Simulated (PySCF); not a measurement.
Isomers of C8H16N2.

All values: PBE0/pcSseg-1 (PySCF) at GFN2-xTB geometries, gas phase, one conformer each.

Question: Rank by the highest Hirshfeld charge on any atom, highest value first.
A. `[CH2:1]=[CH:2][N:3]([NH:4][CH:5]1[CH2:6][CH2:7]1)[CH:8]([CH3:9])[CH3:10]` with C1–C2–N3–N4 -10°, C2–N3–N4–C5 -68°, N3–N4–C5–C6 176°, C2–N3–C8–C9 -153°
B. `[CH2:1]=[CH:2][C@H:3]1[CH2:4][CH2:5][CH2:6][N:7]([CH3:8])[N:9]1[CH3:10]` with C1–C2–C3–C4 128°, C2–C3–C4–C5 155°, C3–C4–C5–C6 29°, C4–C5–C6–N7 -63°, C5–C6–N7–C8 162°
C. `[CH2:1]=[CH:2][CH2:3][N:4]([CH:5]=[CH2:6])[NH:7][CH2:8][CH2:9][CH3:10]` with C1–C2–C3–N4 109°, C2–C3–N4–C5 74°, C3–N4–C5–C6 -155°, C3–N4–N7–C8 -81°, N4–N7–C8–C9 -170°
D. `[CH3:1][CH2:2]/[C:3]([CH3:4])=[N:5]/[N:6]=[CH:7]/[CH:8]([CH3:9])[CH3:10]` with C1–C2–C3–C4 -66°, C3–N5–N6–C7 100°, N6–C7–C8–C9 123°

Answer: A (+0.109 e), C (+0.095 e), D (+0.078 e), B (+0.047 e).

Question: Rank by HOMO energy, highest first.
A. `[CH3:1][CH2:2]/[CH:3]=[N:4]\[N:5]=[CH:6]/[C:7]([CH3:8])([CH3:9])[CH3:10]` with C1–C2–C3–N4 -130°, C3–N4–N5–C6 -109°
B. `[CH3:1][C:2]([CH3:3])=[N:4][NH:5][CH:6]1[CH2:7][CH2:8][CH2:9][CH2:10]1` with C2–N4–N5–C6 158°, N4–N5–C6–C7 -81°, N5–C6–C7–C8 -80°, C6–C7–C8–C9 -26°, C7–C8–C9–C10 3°, C8–C9–C10–C6 21°
C. `[CH2:1]=[CH:2][C@H:3]1[CH2:4][CH2:5][CH2:6][N:7]([CH3:8])[N:9]1[CH3:10]` with C1–C2–C3–C4 128°, C2–C3–C4–C5 155°, C3–C4–C5–C6 29°, C4–C5–C6–N7 -63°, C5–C6–N7–C8 162°
D. `[CH2:1]=[CH:2][N:3]([NH:4][CH:5]1[CH2:6][CH2:7]1)[CH:8]([CH3:9])[CH3:10]` with C1–C2–N3–N4 -10°, C2–N3–N4–C5 -68°, N3–N4–C5–C6 176°, C2–N3–C8–C9 -153°

Answer: D (-5.52 eV), C (-5.69 eV), B (-5.82 eV), A (-6.53 eV).

Question: Rank by the lowest IAO charge on any atom, highest value first.
A. `[CH2:1]=[CH:2][C@H:3]1[CH2:4][CH2:5][CH2:6][N:7]([CH3:8])[N:9]1[CH3:10]` with C1–C2–C3–C4 128°, C2–C3–C4–C5 155°, C3–C4–C5–C6 29°, C4–C5–C6–N7 -63°, C5–C6–N7–C8 162°
B. `[CH2:1]=[CH:2][CH2:3][N:4]([CH:5]=[CH2:6])[NH:7][CH2:8][CH2:9][CH3:10]` with C1–C2–C3–N4 109°, C2–C3–N4–C5 74°, C3–N4–C5–C6 -155°, C3–N4–N7–C8 -81°, N4–N7–C8–C9 -170°
C. `[CH3:1][CH2:2]/[C:3]([CH3:4])=[N:5]/[N:6]=[CH:7]/[CH:8]([CH3:9])[CH3:10]` with C1–C2–C3–C4 -66°, C3–N5–N6–C7 100°, N6–C7–C8–C9 123°
D. `[CH3:1][CH:2]([CH3:3])[N:4]([CH3:5])/[N:6]=[CH:7]/[CH:8]1[CH2:9][CH2:10]1` with C1–C2–N4–C5 -159°, C2–N4–N6–C7 162°, N6–C7–C8–C9 145°

Answer: A (-0.310 e), B (-0.418 e), D (-0.435 e), C (-0.461 e).

All values together:

| SMILES | μ (D) | HOMO (eV) | LUMO (eV) | lowest IAO charge (e) | highest IAO charge (e) | lowest Hirshfeld charge (e) | highest Hirshfeld charge (e) |
| --- | --- | --- | --- | --- | --- | --- | --- |
| C=CCNN(CC)C1CC1 | 1.31 | -6.54 | 0.36 | -0.421 (C) | +0.217 (H) | -0.131 (C) | +0.096 (H) |
| CC(C)C1=NN(C)C[C@H]1C | 1.89 | -5.51 | 0.47 | -0.417 (C) | +0.165 (H) | -0.121 (C) | +0.053 (C) |
| CC(C)=NNC1CCCC1 | 1.77 | -5.82 | 0.81 | -0.464 (C) | +0.218 (H) | -0.127 (C) | +0.102 (H) |
| C=CCN1[C@H](C)CCN1C | 1.59 | -5.85 | 0.58 | -0.414 (C) | +0.159 (H) | -0.127 (C) | +0.047 (H) |
| C=C[C@H]1CCCN(C)N1C | 0.96 | -5.69 | 0.29 | -0.310 (C) | +0.160 (H) | -0.099 (C) | +0.047 (H) |
| CC/C=N\N=C/C(C)(C)C | 1.99 | -6.53 | -0.16 | -0.417 (C) | +0.148 (H) | -0.123 (C) | +0.045 (H) |
| C=CCN(C=C)NCCC | 2.13 | -5.63 | 0.05 | -0.418 (C) | +0.231 (H) | -0.169 (C) | +0.095 (H) |
| CC(C)N(C)/N=C/C1CC1 | 1.54 | -5.55 | 0.73 | -0.435 (C) | +0.157 (H) | -0.131 (C) | +0.052 (H) |
| CCC/C(=N/NC)C1CC1 | 1.93 | -5.80 | 0.61 | -0.416 (C) | +0.232 (H) | -0.117 (C) | +0.105 (H) |
| C=CN(NC1CC1)C(C)C | 0.73 | -5.52 | 1.16 | -0.448 (C) | +0.253 (H) | -0.178 (C) | +0.109 (H) |
| C=CCN(/N=C/C)C(C)C | 1.38 | -5.68 | 0.18 | -0.433 (C) | +0.157 (H) | -0.134 (C) | +0.048 (H) |
| CC/C(C)=N/N=C/C(C)C | 1.90 | -6.57 | 0.12 | -0.461 (C) | +0.158 (H) | -0.125 (C) | +0.078 (C) |

Conformers: `[CH2:1]=[CH:2][CH2:3][NH:4][N:5]([CH2:6][CH3:7])[CH:8]1[CH2:9][CH2:10]1` with C1–C2–C3–N4 139°, C2–C3–N4–N5 166°, C3–N4–N5–C6 -148°, N4–N5–C6–C7 66°, N4–N5–C8–C9 -91°; `[CH3:1][CH:2]([CH3:3])[C:4]1=[N:5][N:6]([CH3:7])[CH2:8][C@H:9]1[CH3:10]` with C1–C2–C4–N5 -60°, C4–N5–N6–C7 151°, N5–N6–C8–C9 -18°, N6–C8–C9–C10 -103°, C2–C4–C9–C8 173°; `[CH3:1][C:2]([CH3:3])=[N:4][NH:5][CH:6]1[CH2:7][CH2:8][CH2:9][CH2:10]1` with C2–N4–N5–C6 158°, N4–N5–C6–C7 -81°, N5–C6–C7–C8 -80°, C6–C7–C8–C9 -26°, C7–C8–C9–C10 3°, C8–C9–C10–C6 21°; `[CH2:1]=[CH:2][CH2:3][N:4]1[C@H:5]([CH3:6])[CH2:7][CH2:8][N:9]1[CH3:10]` with C1–C2–C3–N4 -126°, C2–C3–N4–C5 176°, C3–N4–C5–C6 -112°, N4–C5–C7–C8 -21°, C5–C7–C8–N9 33°, C7–C8–N9–C10 87°; `[CH2:1]=[CH:2][C@H:3]1[CH2:4][CH2:5][CH2:6][N:7]([CH3:8])[N:9]1[CH3:10]` with C1–C2–C3–C4 128°, C2–C3–C4–C5 155°, C3–C4–C5–C6 29°, C4–C5–C6–N7 -63°, C5–C6–N7–C8 162°; `[CH3:1][CH2:2]/[CH:3]=[N:4]\[N:5]=[CH:6]/[C:7]([CH3:8])([CH3:9])[CH3:10]` with C1–C2–C3–N4 -130°, C3–N4–N5–C6 -109°; `[CH2:1]=[CH:2][CH2:3][N:4]([CH:5]=[CH2:6])[NH:7][CH2:8][CH2:9][CH3:10]` with C1–C2–C3–N4 109°, C2–C3–N4–C5 74°, C3–N4–C5–C6 -155°, C3–N4–N7–C8 -81°, N4–N7–C8–C9 -170°; `[CH3:1][CH:2]([CH3:3])[N:4]([CH3:5])/[N:6]=[CH:7]/[CH:8]1[CH2:9][CH2:10]1` with C1–C2–N4–C5 -159°, C2–N4–N6–C7 162°, N6–C7–C8–C9 145°; `[CH3:1][CH2:2][CH2:3]/[C:4](=[N:5]/[NH:6][CH3:7])[CH:8]1[CH2:9][CH2:10]1` with C1–C2–C3–C4 180°, C2–C3–C4–N5 -116°, C4–N5–N6–C7 160°, C3–C4–C8–C9 108°; `[CH2:1]=[CH:2][N:3]([NH:4][CH:5]1[CH2:6][CH2:7]1)[CH:8]([CH3:9])[CH3:10]` with C1–C2–N3–N4 -10°, C2–N3–N4–C5 -68°, N3–N4–C5–C6 176°, C2–N3–C8–C9 -153°; `[CH2:1]=[CH:2][CH2:3][N:4](/[N:5]=[CH:6]/[CH3:7])[CH:8]([CH3:9])[CH3:10]` with C1–C2–C3–N4 122°, C2–C3–N4–N5 79°, C3–N4–N5–C6 9°, C3–N4–C8–C9 -145°; `[CH3:1][CH2:2]/[C:3]([CH3:4])=[N:5]/[N:6]=[CH:7]/[CH:8]([CH3:9])[CH3:10]` with C1–C2–C3–C4 -66°, C3–N5–N6–C7 100°, N6–C7–C8–C9 123°.

Timing: 12 timed runs behind this (PBE0/pcSseg-1 NMR shielding; inputs of 26 atoms) took 44 s to 3 min of wall time each (median 2.1 min), on one thread of Arm Neoverse V1 or Intel Xeon 6975P-C (where recorded). Some hosts were shared with other jobs, which can slow a run.
